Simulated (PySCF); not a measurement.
Work out the structure from these simulated measurements.

Formula: C2H9PSi2.

| Property | Result |
| --- | --- |
| Triplet | lowest triplet excitation (Tamm–Dancoff): 4.13 eV [TDA PBE0/def2-SVPD] |
| Polarisability | 108.5 au [PBE0/def2-SVPD] |
| UV, first state | lowest singlet excitation: 5.48 eV (226 nm, f = 0.001) [TDDFT PBE0/def2-SVPD] |
| Rotational structure | rotational constants A, B, C: 4.797, 0.931, 0.798 GHz [GFN2-xTB] |
| 13C NMR | chemical shifts (computed TMS as zero) by class: 155.8 (1 C), 154.0 (1 C) ppm [GIAO PBE0/pcSseg-1] |
| Dipole | 0.72 D [PBE0/def2-SVPD] |

The electronic properties come from PySCF, for the isolated species, density fitting. Levels stand in brackets. NMR shifts are as computed; neighbouring signals can stand in another order in a measured spectrum. Geometry: GFN2-xTB, one conformer, isolated molecule. NMR classes are plain means over equivalent atoms (diastereotopic ones count apart unless rotation or inversion swaps them), as if these changed places fast.

Question: Propose a structure and show how it fits.

Answer: Numbering: `[SiH3:1]/[CH:2]=[CH:3]/[SiH2:4][PH2:5]`. 2 carbons fall into 2 classes; from least to most shielded: alkene CH carbon [C2] (155.8 ppm), alkene CH carbon [C3] (154.0 ppm). S1 is mainly HOMO→LUMO (weight 0.92); the largest Löwdin shares of the orbital it empties are 0.64 on the three-coordinate phosphorus, 0.14 on the SiH2 silicon and 0.07 on each of 2 atoms of one kind (P–H hydrogen), of the orbital it fills 0.33 on an alkene CH carbon, 0.32 on an alkene CH carbon, 0.09 on the SiH2 silicon and 0.09 on the SiH3 silicon. By its constants the optimised geometry is an asymmetric top. Structure: `[SiH3]/C=C/[SiH2]P`. Computed isomers that give other values at the same levels: `C1C[SiH2]P[SiH2]1` (13C chemical shifts (computed TMS as zero) by class: 12.8 (2 C) ppm); `C=C[SiH2]P[SiH3]` (rotational constant A: 3.258 GHz; this holds for the one conformer computed). The assignments are read from this structure; whether some other isomer fits the data as well wasn't checked.

The values belong to the conformer `[SiH3:1]/[CH:2]=[CH:3]/[SiH2:4][PH2:5]`: C2–C3–Si4–P5 1°, H–P5–Si4–C3 -76°, H–P5–Si4–C3 -169°.

Run times: 4 timed runs behind this (inputs of 14 atoms) took 15 to 31 s of wall time each, on one thread of Arm Neoverse N1 or Arm Neoverse V2 (where recorded). Among them: TDDFT PBE0/def2-SVPD, 21 s; PBE0/pcSseg-1 NMR shielding (2 runs), 15 to 29 s each. Each time covers all that its run computed. Some hosts were shared with other jobs.
